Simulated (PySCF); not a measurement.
In(Cl)2(OH)(OH2) (Cl₂H₃InO₂), SMILES O.[OH][In]([Cl])[Cl] (of its parts, which are bonded in the computed structure), neutral, multiplicity 1.

Coordinates come from a B3LYP-D3(BJ)/def2-SVP optimisation. The structure was generated by enumeration; whether it is a known compound was not checked. The def2 effective core potentials stand for the cores of In; spin–orbit coupling is left out. One conformer was computed; it need not be the lowest.

Two levels are set side by side: TDDFT-PBE/def2-SVPD (PySCF) and TDDFT-LC-ωPBE/def2-SVPD (PySCF). Vertical, same geometry. The lowest singlet is HOMO→LUMO 97 % with PBE and HOMO→LUMO 50 %, HOMO−3→LUMO 23 %, HOMO−1→LUMO 8 % with the other functional; states are paired by order. Differences are taken from unrounded values.

```json
[
 {"quantity": "lowest singlet excitation (eV)", "TDDFT-LC-ωPBE": "6.12", "TDDFT-PBE": "4.29", "TDDFT-PBE minus TDDFT-LC-ωPBE": "-1.83"},
 {"quantity": "lowest triplet excitation (TDA) (eV)", "TDDFT-LC-ωPBE": "5.63", "TDDFT-PBE": "4.00", "TDDFT-PBE minus TDDFT-LC-ωPBE": "-1.63"},
 {"quantity": "first bright state (f over 0.05) (eV)", "TDDFT-LC-ωPBE": "6.27", "TDDFT-PBE": "5.60", "TDDFT-PBE minus TDDFT-LC-ωPBE": "-0.67"},
 {"quantity": "its oscillator strength", "TDDFT-LC-ωPBE": "0.06", "TDDFT-PBE": "0.07", "TDDFT-PBE minus TDDFT-LC-ωPBE": "0.01"}
]
```

A lower first singlet is the usual sign of a functional without exact exchange. Differences between two approximate levels are no errors against the true value.

Rough cost on one machine, each run with all the roots and properties that it gave: TDDFT-LC-ωPBE against TDDFT-PBE about 6 times.
